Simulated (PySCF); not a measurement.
Here is a job for PySCF.
```python
from pyscf import gto, scf, dft, solvent

mol = gto.Mole()
mol.atom = '''
    Ge    0.089235   -0.094909    0.254493
    F    -0.992782    1.211913    0.346163
    F     1.341003    0.454142   -0.754747
    F    -0.726556   -1.263663   -0.670409
    H     0.549507   -0.584447    1.567165
'''
mol.basis = 'cc-pvdz'
mol.charge = 0
mol.spin = 0
mol.verbose = 3
mol.build()

mf = dft.RKS(mol)
mf.xc = 'pbe'
mf = mf.PCM()
mf.with_solvent.method = 'IEF-PCM'
mf.with_solvent.eps = 7.4257
mf.with_solvent.r_probe = 0.5
mf.kernel()
```

Q: What does this run give for the Mulliken (on the basis functions themselves) charges in atom order, number of basis functions, HOMO-LUMO gap, HOMO energy?

A: 
```yaml
Mulliken (on the basis functions themselves) charges in atom order: Ge1 0.92, F2 -0.30, F3 -0.30, F4 -0.30, H5 -0.02
number_of_basis_functions: 74
HOMO-LUMO gap: 8.28 eV
HOMO energy: -9.26 eV
```
